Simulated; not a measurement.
Bi3+, 80 electrons, occupied as [Hg]. Calculated with a radial shooting solver on a logarithmic mesh with Libxc functionals: Dirac Kohn-Sham, PBE, spin-unpolarised, spherical densities, finite nucleus; Fermi nuclear charge, rms radius 5.5211 fm.

Unscreened Slater integrals over Kohn-Sham orbitals (hartree). Large and small components are both included. Empty in this configuration: 6p1/2.

integral            value
F0(6s1/2,6s1/2)   0.44625
F0(6s1/2,5d5/2)   0.52284
G2(6s1/2,5d5/2)   0.11432
F0(6s1/2,5d3/2)   0.52622
G2(6s1/2,5d3/2)   0.10457
F0(6s1/2,5p3/2)   0.54424
G1(6s1/2,5p3/2)  0.048714
F0(6s1/2,6p1/2)   0.41304
G1(6s1/2,6p1/2)   0.27939
F0(5d5/2,5d5/2)   0.72999
F2(5d5/2,5d5/2)   0.38320
F4(5d5/2,5d5/2)   0.25661
F0(5d5/2,5d3/2)   0.74167
F2(5d5/2,5d3/2)   0.38903
G2(5d5/2,5d3/2)   0.38834
G4(5d5/2,5d3/2)   0.26021
F0(5d5/2,5p3/2)   0.80805
F2(5d5/2,5p3/2)   0.41290
G1(5d5/2,5p3/2)   0.50910
G3(5d5/2,5p3/2)   0.31737
F0(5d5/2,6p1/2)   0.46647
G3(5d5/2,6p1/2)  0.065632
F0(5d3/2,5d3/2)   0.75406
F2(5d3/2,5d3/2)   0.39593
F0(5d3/2,5p3/2)   0.82473
F2(5d3/2,5p3/2)   0.42627
G1(5d3/2,5p3/2)   0.53293
G3(5d3/2,5p3/2)   0.33239
F0(5d3/2,6p1/2)   0.46882
G1(5d3/2,6p1/2)  0.072258
F0(5p3/2,5p3/2)   0.92262
F2(5p3/2,5p3/2)   0.49772
F0(5p3/2,6p1/2)   0.48140
G2(5p3/2,6p1/2)  0.031517
F0(6p1/2,6p1/2)   0.38768

The run behind this took 0.22 s of wall time on one thread (processor not recorded).
